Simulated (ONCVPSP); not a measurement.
## Yb (Z = 70): ONCV pseudisation with LDA (Perdew-Wang 92), scalar-relativistic reference atom.

ONCVPSP 4.0.1 input, shortened (lines: element, Z, core and valence counts, functional; n l f; lmax; l rc ep ncon nbas qcut; lloc lpopt rc5 dvloc0; l nproj debl; icmod fcfact rcfact), LDA (Perdew-Wang 92), scalar-relativistic:

```
  Yb 70.00   11    2  -001012      upf
    1    0    2.00
    2    0    2.00
    2    1    6.00
    3    0    2.00
    3    1    6.00
    3    2   10.00
    4    0    2.00
    4    1    6.00
    4    2   10.00
    5    0    2.00
    5    1    6.00
    4    3   14.00
    6    0    2.00
    3
    0    2.85    0.00    3    6    2.40
    1    3.10    0.22    4    8    2.90
    2    2.45    0.38    3    8    3.90
    3    1.05    0.00    4    9   18.50
    4    5    0.95    0.00
    0    3    2.10
    1    2    2.20
    2    2    3.50
    3    2    3.20
    3    2.00    1.45
```

All-electron outer shells of the reference configuration (LDA (PZ), scalar-relativistic, ld1.x):

```
shell  level (eV)  outermost node (bohr)  outermost maximum (bohr)
   6s       -4.08                   1.46                      3.20
   4f       -3.24                      –                      0.49
```

Problem. Does the generator finish with these settings?

Solution. No. ONCVPSP 4.0.1 stopped with "sratom123: lschfb convergence ERROR n,l,iter= 4 3 2": the all-electron bound-state solver failed for one shell.

Cost: the ONCVPSP run behind this lasted 0.03 s of wall time on one thread (processor not recorded).
